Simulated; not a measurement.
Consider the redistribution: `C=C[Te][SiH3]` + `C[SiH2][Al]([F])[F]` → `C[SiH2][Te][SiH3]` + `C=[CH][Al]([F])[F]`.

Isolated molecules relaxed with PBE0-D4/def2-TZVP; ΔE leaves out vibrations. CBS: MP2 limit from def2 TZ/QZ plus the TZ coupled-cluster correction, frozen cores. Functionals use def2-TZVPP. def2 core potentials past Kr. For Te outer-core shells are correlated without core-valence functions, which leaves a few kJ/mol of doubt a bond. Each species was taken in one conformer, which may not be the lowest.

```
             level  ΔE (kJ/mol)  difference from CCSD(T)/CBS
         r2SCAN-D4       -106.1                          1.0
           PBE0-D4       -102.0                          5.1
           ωB97M-V       -112.8                         -5.7
            B2PLYP       -104.2                          2.9
               PBE        -89.1                         18.0
    MP2/def2-TZVPP       -113.8                         -6.7
CCSD(T)/def2-TZVPP       -103.7                          3.4
SCS-MP2/def2-QZVPP       -110.9                         -3.8
      HF/CBS(def2)       -116.7                         -9.6
    CCSD/CBS(def2)       -109.0                         -1.9
       CCSD(T)/CBS       -107.1                            0
```

Largest T1 diagnostic among the species: 0.013.

From PBE to PBE0 (25 % exact exchange), in def2-TZVPP and without D4, ΔE moves by −10.1 kJ/mol. The D4 term adds −4.9 kJ/mol with B3LYP and −2.8 kJ/mol with PBE0; it sums over pairs of atoms, weighted by their polarisabilities, and B3LYP, whose exchange is more repulsive, gets the larger term. In def2-TZVPP, CCSD(T) changes the Hartree–Fock value by +13.7 kJ/mol (the triples alone add +1.9 kJ/mol) and MP2 changes it by +3.6 kJ/mol.

B3LYP here is the variant with VWN-RPA as its local correlation; programs differ in this.

CCSD(T)/CBS has its own doubt, a few kJ/mol and more with outer-core shells, so smaller differences from it don't rank the levels.

Wall-clock times of runs on species here (8 to 12 atoms): PBE0-D4/def2-TZVPP single point (4 runs), 1.6 to 3.6 s each; r2SCAN-D4/def2-TZVPP single point (4 runs), 2.1 to 5.5 s each; wB97M-V/def2-TZVPP single point (4 runs), 5.5 to 14 s each; MP2/def2-QZVPP single point (4 runs), 12 to 24 s each; CCSD(T)/def2-TZVPP single point (4 runs), 62 s to 4.1 min each; PBE0-D4/def2-TZVP vibrational analysis (3 runs), 80 s to 2.9 min each. They ran on 2 to 4 threads of Arm Neoverse V1 (where recorded). Some hosts were shared, and the program was a development build.
